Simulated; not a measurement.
Reactions of `C=C=C[CH2][GeH3]`.

Calculated with an electronic-structure code (gas phase, PBE0-D4/def2-TZVP geometries, no zero-point term in ΔE). CCSD(T)/CBS is the MP2 limit (def2-TZVPP, def2-QZVPP) plus CCSD(T) − MP2 in def2-TZVPP, frozen cores. This one scheme is used for every species. For Ge, Se outer-core shells are correlated without core-valence functions, which leaves a few kJ/mol of doubt a bond. Scalar relativity is left out up to krypton. One conformer a species, not always the lowest.

**Question.** Order these by ΔE at CCSD(T)/CBS, lowest first. (Best estimate.)
A. `C=C=C[CH2][GeH3]` + H₂O → `C=C=CO` + `[CH3][GeH3]`
B. `C=C=C[CH2][GeH3]` + `[SiH3][SiH2]S` → `[SiH3][SiH2][S][GeH3]` + `C=C=CC`
C. `C=C=C[CH2][GeH3]` + `O[SiH](O)O` → `O[SiH](O)[O][GeH3]` + `C=C=CC`
D. `C=C=C[CH2][GeH3]` + H–F → `F[CH2][GeH3]` + `C=C=C`
E. `C=C=C[CH2][GeH3]` + `O=C[SeH]` → `O=C[Se][GeH3]` + `C=C=CC`
F. `C=C=C[CH2][GeH3]` + `NB(O)F` → `OB(F)[NH][GeH3]` + `C=C=CC`
G. `C=C=C[CH2][GeH3]` + H₂Se → `C=C=C[SeH]` + `[CH3][GeH3]`

**Answer.** E (-0.85 eV), B (-0.68 eV), C (-0.51 eV), F (-0.29 eV), G (+0.08 eV), A (+0.51 eV), D (+0.85 eV).

Largest T1 diagnostic: 0.015, for `O=C[SeH]`.

Wall times of runs on species here: PBE0-D4/def2-TZVP vibrational analysis (13 runs), 0.8 s to 2.4 min each. They ran on 2 to 4 threads of various AMD EPYC, Arm Neoverse and Intel Xeon processors (where recorded). Some shared hosts; development build.
